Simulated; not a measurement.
A set of 12 reactions (redistribution), with CCSD(T)/CBS values in kJ/mol:

| reaction | ΔE |
| --- | --- |
| `C#[C][InH2]` + `CC[SiH2]PO` → `O[PH][InH2]` + `C#C[SiH2]CC` | -30.3 |
| `O[SiH2][GaH][SiH3]` + `[CH3][In]([OH])[F]` → `[CH3][In]([F])[SiH3]` + `O[SiH2][GaH][OH]` | -64.3 |
| `C[O][AlH][GeH3]` + `O[SiH2]S[SiH3]` → `C[O][AlH][S][SiH3]` + `O[SiH2][GeH3]` | -26.2 |
| `B[CH2][Zn][CH3]` + `PS` → `[CH3][Zn][PH2]` + `BCS` | 44.4 |
| `[CH3][GeH2][C]#N` + `CC[SeH]` → `[CH3][GeH2][CH3]` + `N#CC[SeH]` | 29.1 |
| `C[SiH2]N(C)C` + `[SiH3]OBCl` → `CN(C)[SiH3]` + `CB(Cl)O[SiH3]` | -7.2 |
| `N[SiH](N)[GeH3]` + `[SiH3][N]([SiH3])[AlH][Cl]` → `N[SiH](Cl)[GeH3]` + `[NH2][AlH][N]([SiH3])[SiH3]` | 22.3 |
| `C[SiH2]N(C)C` + `F[SiH2]C[SiH3]` → `C[SiH2]C[SiH2]F` + `CN(C)[SiH3]` | 0.3 |
| `O=C[SiH](Cl)O[SiH3]` + `CBF` → `F[SiH](Cl)O[SiH3]` + `CBC=O` | -16.4 |
| `F[CH2][InH2]` + `BC(F)C[SiH3]` → `F[CH2][InH][F]` + `BCC[SiH3]` | -168.6 |
| `C[O][Ti]([F])([Cl])[SeH]` + `SC[SiH2]S` → `S[SiH2]C[SeH]` + `C[O][Ti]([F])([SH])[Cl]` | 5.8 |
| `[OH][Sc]([OH])[F]` + `[NH2][Nb](=[O])([OH])[Cl]` → `[NH2][Sc]([OH])[OH]` + `[O]=[Nb]([OH])([F])[Cl]` | 42.8 |

Program: an electronic-structure code. Geometries: PBE0-D4/def2-TZVP. ΔE: electronic, gas phase. CBS: MP2 limit from def2 TZ/QZ plus the TZ coupled-cluster correction, frozen cores. This one scheme is used for every species. DFT in def2-TZVPP. B3LYP here is the variant with VWN-RPA as its local correlation; programs differ in this. Elements past krypton have def2 core potentials. For Ga, Ge, In, Nb, Sc, Se, Ti outer-core shells are correlated without core-valence functions, which leaves a few kJ/mol of doubt a bond. Scalar relativity is left out up to krypton. Each species was taken in one conformer, which may not be the lowest.

Task: Give the mean, mean absolute and largest difference (level minus CCSD(T)/CBS, kJ/mol) for: PBE-D4, r2SCAN-D4, PBE0-D4, B3LYP-D4, ωB97X-V, B2PLYP, PBE, SCS-MP2/def2-TZVPP, CCSD(T)/def2-TZVPP, HF/def2-QZVPP, MP2/def2-QZVPP, SCS-MP2/def2-QZVPP, HF/CBS(def2), MP2/CBS(def2). (Estimate.)

Result: the program gave:
```
             level  mean  mean absolute  largest
            PBE-D4  -0.2            4.9    -11.2
         r2SCAN-D4  -1.3            3.3      8.3
           PBE0-D4   0.1            3.6     14.0
          B3LYP-D4  -1.1            3.5      9.8
           ωB97X-V   0.0            3.6     14.5
            B2PLYP  -1.2            2.2     -6.8
               PBE  -1.0            4.9    -10.8
SCS-MP2/def2-TZVPP   0.1            2.1     -6.4
CCSD(T)/def2-TZVPP   1.1            2.6     10.7
     HF/def2-QZVPP  -2.0            5.8    -15.6
    MP2/def2-QZVPP  -0.6            2.6     -8.8
SCS-MP2/def2-QZVPP  -0.7            1.6     -4.6
      HF/CBS(def2)  -2.0            5.8    -15.5
     MP2/CBS(def2)  -1.0            3.0    -12.3
```

The largest T1 diagnostic in the set is 0.024, for `C[O][Ti]([F])([SH])[Cl]` (customary mark 0.02).

CCSD(T)/CBS is a level of theory with its own doubt, and the functionals carry their triple-zeta basis error, so these figures describe this set and don't rank the functionals.

Wall-clock times of runs on species here (5 to 16 atoms): PBE-D4/def2-TZVPP single point (46 runs), 0.95 to 9.5 s each on 2 to 4 threads, plus one NVIDIA H100 GPU for 4 of the runs; B3LYP-D4/def2-TZVPP single point (46 runs), 1.5 to 11 s each on 2 to 4 threads, plus one NVIDIA H100 GPU for 4 of the runs; wB97X-V/def2-TZVPP single point (46 runs), 3.1 to 22 s each on 2 to 4 threads, plus one NVIDIA H100 GPU for 4 of the runs; CCSD(T)/def2-QZVPP single point (5 runs), 11 to 47 s each on 2 threads, plus one NVIDIA H100 GPU for 4 of the runs; PBE0-D4/def2-TZVP relaxation (46 runs), 6 s to 3.7 min each on 2 to 4 threads, plus one NVIDIA H100 GPU for 6 of the runs; CCSD(T)/def2-TZVPP single point (44 runs), 2.5 s to 19 min each on 2 to 4 threads, plus one NVIDIA H100 GPU for 8 of the runs. They ran on various AMD EPYC, Arm Neoverse and Intel Xeon processors (where recorded). Some hosts and some GPUs were shared with other jobs. The program was a development build.
